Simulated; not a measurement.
Reactions of `[SiH3][SiH2][O][GeH3]`.

Computed with an electronic-structure code on PBE0-D4/def2-TZVP structures; ΔE is electronic, products minus reactants. CCSD(T)/CBS adds triple-zeta CCSD(T) − MP2 to the extrapolated MP2 energy (def2 sets, frozen cores). This one scheme is used for every species. DFT in def2-TZVPP. B3LYP here is the variant with VWN-RPA as its local correlation; programs differ in this. def2 core potentials past Kr. For Ga, Ge, I, Te outer-core shells are correlated without core-valence functions, which leaves a few kJ/mol of doubt a bond. Scalar relativity is left out up to krypton. One conformer a species, not always the lowest.

| reaction | r2SCAN-D4 (kJ/mol) | MP2/CBS(def2) (kJ/mol) | B2PLYP (kJ/mol) | B3LYP-D4 (kJ/mol) |
| --- | --- | --- | --- | --- |
| `[SiH3][SiH2][O][GeH3]` + NH₃ → `N[SiH2][O][GeH3]` + SiH₄ | -68 | -79 | -78 | -70 |
| `[SiH3][SiH2][O][GeH3]` + H–F → `F[SiH2][SiH3]` + `[OH][GeH3]` | -29 | -19 | -31 | -25 |
| `[SiH3][SiH2][O][GeH3]` + `CS[SiH2]I` → `[GeH3][S][SiH2]I` + `CO[SiH2][SiH3]` | 31 | 35 | 32 | 31 |
| `[SiH3][SiH2][O][GeH3]` → `[OH][GeH2][SiH2][SiH3]` | 69 | 78 | 79 | 76 |
| `[SiH3][SiH2][O][GeH3]` + silanol → `[SiH3][O][GeH3]` + `O[SiH2][SiH3]` | 1 | 2 | 0 | 2 |
| `[SiH3][SiH2][O][GeH3]` + H₂Te → `[GeH3][TeH]` + `O[SiH2][SiH3]` | -30 | -35 | -26 | -25 |
| `[SiH3][SiH2][O][GeH3]` → `[OH][GeH]([SiH3])[SiH3]` | 62 | 66 | 67 | 65 |
| `[SiH3][SiH2][O][GeH3]` + H₂O → `O[SiH2][O][GeH3]` + SiH₄ | -117 | -124 | -128 | -119 |
| `[SiH3][SiH2][O][GeH3]` + `[CH3][AlH][OH]` → `[CH3][AlH][O][SiH2][SiH3]` + `[OH][GeH3]` | -8 | -5 | -7 | -8 |
| `[SiH3][SiH2][O][GeH3]` + `[SH][GaH2]` → `[SiH3][SiH2][S][GaH2]` + `[OH][GeH3]` | 35 | 30 | 43 | 39 |

Problem. Give the CCSD(T)/CBS values in the same order. (Estimate.)

Solution. Computed: -71, -21, 33, 75, 2, -28, 65, -118, -6, 35 kJ/mol.

Largest T1 diagnostic: 0.014, for `[SiH3][SiH2][S][GaH2]`.

Wall-clock times of runs on species here (2 to 14 atoms): PBE0-D4/def2-TZVPP single point (23 runs), 0.15 to 6 s each; r2SCAN-D4/def2-TZVPP single point (23 runs), 0.45 to 8.5 s each; PBE0-D4/def2-TZVP relaxation (23 runs), 0.76 s to 2.1 min each; PBE0-D4/def2-TZVP vibrational analysis (21 runs), 0.8 s to 3.4 min each. They ran on 2 to 4 threads of various AMD EPYC, Arm Neoverse and Intel Xeon processors (where recorded). Some hosts were shared with other jobs. The program was a development build.
